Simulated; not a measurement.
Molecule: C3H7Si (charge 0, doublet). It need not be the lowest isomer of its formula. 
Coordinates optimised at B3LYP-D3(BJ)/def2-TZVP:
```xyz
11

C     -2.3345     0.3499    -0.0017
C     -1.1816    -0.0214     0.4870
C     -0.0118    -0.8308     0.1692
Si     1.5070     0.2437    -0.2041
H     -2.7052    -0.0460    -0.9509
H     -2.9825     1.0557     0.5070
H      0.2406    -1.5014     0.9966
H     -0.2072    -1.4668    -0.7092
H      1.2343     1.0974    -1.3819
H      1.8239     1.0980     0.9621
H      2.6656    -0.6358    -0.4935
```
Charge 0, spin multiplicity 2.

Total electronic energies in hartree. Valence correlation only, unless marked. UHF or UKS for open shells. Spin-orbit coupling is left out. Non-relativistic unless marked X2C. Basis-set limits of correlation are two-point, X^-3; Hartree-Fock from the larger set. [CCSD(T)-MP2]/basis is that difference in the basis named.

The UHF reference is spin-contaminated (<S^2> 0.15 over the pure value in the largest basis). 

```
level                                                                             program  energy (Eh)
-------------------------------------------------------------------------  --------------  -----------
RI-HF/cc-pV(Q+d)Z                                                                 unnamed   -406.59816
BLYP/def2-TZVPD                                                                   unnamed   -407.90292
revPBE-D4/def2-TZVPD                                                      unnamed + dftd4   -407.89866
PBE0/def2-TZVP                                                                    unnamed            …
r2SCANh/def2-TZVPD                                                                unnamed   -407.86356
HSE06-D4/def2-TZVPD                                                       unnamed + dftd4            …
CAM-B3LYP/def2-TZVPD                                                              unnamed            …
wB97M-V/def2-TZVPD                                                                unnamed   -407.87371
RPA@PBE/cc-pV(Q+d)Z                                                               unnamed   -407.68213
MP2/cc-pV(D+d)Z                                                                   unnamed   -407.01681
MP2/aug-cc-pV(Q+d)Z                                                               unnamed   -407.22593
RI-MP2/aug-cc-pV(Q+d)Z                                                            unnamed   -407.22563
SCS-MP2/STO-3G                                                                    unnamed   -401.98808
SCS-MP2/cc-pV(T+d)Z                                                               unnamed   -407.18006
CCSD/cc-pwCVTZ                                                                    unnamed   -407.23840
CCSD(T)/cc-pVTZ                                                                   unnamed   -407.25441
CCSD(T)/cc-pV(Q+d)Z                                                               unnamed   -407.30242
X2C-CCSD(T)/cc-pVTZ-DK                                                            unnamed   -407.90013
RI-MP2/CBS(aug-cc-pV(T+d)Z,aug-cc-pV(Q+d)Z)+[CCSD(T)-MP2]/aug-cc-pV(T+d)Z         unnamed    -407.3361
RI-MP2/CBS(cc-pV(T+d)Z,cc-pV(Q+d)Z)+[CCSD(T)-MP2]/cc-pV(T+d)Z                     unnamed    -407.3353
RI-MP2/CBS(aug-cc-pV(T+d)Z,aug-cc-pV(Q+d)Z)+[CCSD(T)-MP2]/aug-cc-pV(Q+d)Z         unnamed    -407.3304
CCSD(T)/CBS(aug-cc-pV(T+d)Z,aug-cc-pV(Q+d)Z)                                      unnamed    -407.3265
CCSD(T)/CBS(cc-pV(T+d)Z,cc-pV(Q+d)Z)                                              unnamed    -407.3272
```

### Question
Some entries are withheld; supply them.

### Answer

- PBE0/def2-TZVP, energy (Eh): -407.69640
- HSE06-D4/def2-TZVPD, energy (Eh): -407.68855
- CAM-B3LYP/def2-TZVPD, energy (Eh): -407.90410
